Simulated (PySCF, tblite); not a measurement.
Isomers of C5H8FO (doublet state), one GFN2-xTB conformer each. Single-point energies are computed at B3LYP/pcH-1 (PySCF, gas phase, no added dispersion term), electronic only. GFN2-xTB treats the open shell by occupation alone, and not every SCF solution was tested for stability.

Question: Rank them by B3LYP/pcH-1 energy, lowest first (kcal/mol).
A. `[CH3:1][CH:2][C:3]1([F:4])[CH2:5][O:6][CH2:7]1` (doublet state) with C1–C2–C3–F4 5°
B. `[F:1][C@H:2]1[CH2:3][CH:4][O:5][CH2:6][CH2:7]1` (doublet state) with F1–C2–C3–C4 170°, C2–C3–C4–O5 -38°, C3–C4–O5–C6 36°, C4–O5–C6–C7 -46°

Answer: B (0.0), A (24.0).

As drawn, the higher has a four-membered ring, which the lower lacks. GFN2-xTB itself gives, in the same order: 0.0, 24.5. Both levels put the same isomer lowest.

Q: What happens when harmonic zero-point energies from GFN2-xTB frequencies are added?

A: 
```json
{"SMILES": "F[C@H]1C[CH]OCC1", "ZPE (kcal/mol)": "75.8", "electronic (kcal/mol)": "0.0", "with ZPE (kcal/mol)": "0.0"}
{"SMILES": "C[CH]C1(F)COC1", "ZPE (kcal/mol)": "73.5", "electronic (kcal/mol)": "24.0", "with ZPE (kcal/mol)": "21.7"}
```

The zero-point energies span 2.3 kcal/mol. The order is unchanged.

Wall times with 15 atoms in the input: PySCF (2 runs), 60 s to 1.8 min each. They ran on one thread of AMD EPYC or Arm Neoverse V1. The times give a sense of scale. The hosts were shared with other jobs, which can slow a run.
